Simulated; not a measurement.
Start from `C[CH2][AlH][I]` and change one atom or group to get `C#[C][AlH][CH2]C`.

PBE0-D4/def2-TZVP geometries, multiplicity 1. Each molecule was computed in one conformer, which needn't be the lowest.

Elements past krypton have def2 core potentials.

```csv
property,`C[CH2][AlH][I]`
HOMO–LUMO gap (PBE0/def2-TZVPP) / eV,6.02
size of the dipole moment (ωB97M-V/def2-TZVPP) / D,1.90
HOMO–LUMO gap (ωB97M-V/def2-TZVPP) / eV,9.75
LUMO energy (B3LYP/def2-TZVPP) / eV,-1.59
HOMO energy (ωB97M-V/def2-TZVPP) / eV,-9.55
HOMO–LUMO gap (B3LYP/def2-TZVPP) / eV,5.60
```

(1) Give the same properties after the change, and the shifts. (Estimate.)

Results:

(1) The program gave:
| property | `C#[C][AlH][CH2]C` | shift |
| --- | --- | --- |
| HOMO–LUMO gap (PBE0/def2-TZVPP) / eV | 6.07 | 0.05 |
| size of the dipole moment (ωB97M-V/def2-TZVPP) / D | 0.67 | -1.23 |
| HOMO–LUMO gap (ωB97M-V/def2-TZVPP) / eV | 9.95 | 0.20 |
| LUMO energy (B3LYP/def2-TZVPP) / eV | -1.68 | -0.09 |
| HOMO energy (ωB97M-V/def2-TZVPP) / eV | -9.74 | -0.19 |
| HOMO–LUMO gap (B3LYP/def2-TZVPP) / eV | 5.66 | 0.06 |

With PBE0 the HOMO falls by 0.10 eV and the LUMO falls by 0.05 eV, so the gap widens by about 0.05 eV. PBE moves the HOMO by -0.01 eV and ωB97M-V by -0.19 eV. Dipoles are sizes alone; their direction can turn.

B3LYP here is the variant with VWN-RPA as its local correlation; programs differ in this.

Spin–orbit coupling is left out; it splits and shifts lone-pair levels of the heavy atoms by tenths of an eV.

Positive LUMOs are unbound, so they and the gaps depend on the basis.

Wall-clock times of runs on species here (10 to 12 atoms): PBE0-D4/def2-TZVPP single point (2 runs), 3 to 3.2 s each; wB97M-V/def2-TZVPP single point (2 runs), 13 s each; PBE0-D4/def2-TZVP relaxation (2 runs), 20 to 50 s each. They ran on 4 threads of Arm Neoverse V1. The hosts were shared with other jobs. The program was a development build.
